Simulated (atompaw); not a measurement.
# LDA (PW92) PAW (atompaw) dataset for Ac, scalar-relativistic all-electron reference.

atompaw 4.2.0.5 was run on this input:

```
Ac 89
LDA-PW scalarrelativistic loggrid 2001 logderivrange -4 5 226
7 7 6 5 0 0
7 0 1
7 1 0
6 2 1
5 3 0
0 0 0
c
c
c
c
c
c
v
c
c
c
c
v
v
c
c
c
v
c
v
3
3.00 2.80 2.00 1.50
y
-0.25
n
n
y
0.1
n
y
4.75
n
custom rrkj vanderbiltortho besselshape
4 -0.5 ultrasoft
3.00
3.00
3.00
2.90
3.00
3.00
2.30
2.30
PWSCFOUT
UPFDX 0.0125d0 UPFXMIN -7.d0 UPFZMESH 89.d0
END
```

Command:

```bash
atompaw < Ac.input > Ac.log
```

Resulting log (summary file):

```
[... start of the log left out ...]
         rc =    3.0072825035512536
        irc =         1527
   rc_shape =    2.8061581065674051
    rc_vloc =    2.0128583839288523
    rc_core =    1.5050473335635723
   Vloc: Non norm-conserving form with l= 4;e=  -5.0000E-01
   Projector type: RRKJ pseudization + Vanderbilt ortho.
   Bessel compensation charge shape zeroed at   2.8062E+00

 Number of basis functions     8
 No.   n  nodes  l      Energy         Cp coeff         Occ
  1    7    6    0   -0.6557984E+00  0.2433965E+00  0.1000000E+01
  2  999    7    0   -0.2500000E+00  0.1505919E+01  0.0000000E+00
  3    6    4    1   -0.1914837E+01 -0.4424253E+01  0.6000000E+01
  4    7    5    1   -0.3883245E+00 -0.7414548E+01  0.0000000E+00
  5    6    3    2   -0.5614021E+00  0.2039837E+03  0.1000000E+01
  6  999    4    2    0.1000000E+00  0.1216753E+02  0.0000000E+00
  7    5    1    3   -0.4272914E+00  0.1217062E+02  0.0000000E+00
  8  999    2    3    0.4750000E+01 -0.7216920E+00  0.0000000E+00

 Eigenvalues of overlap operator (in the basis of projectors):
    1       -9.07631940E-02
    2        7.15833616E-02
    3        2.00068952E-01
    4        4.66089906E-01
    5        8.04186079E+00
    6        3.42910767E+01
    7        8.92801910E+01
    8        3.80125898E+03

The overlap operator has at least one negative eigenvalue!
It might be not positive definite...
Program is stopping.
This probably means that your projectors are too similar
or that your PAW basis is incomplete.
Advice: try to change your input parameters (f.i. : reference energies).
```

The run stopped because the overlap operator built from these waves and projectors is not positive definite.

The run took about 12 s on one core of a shared server CPU.
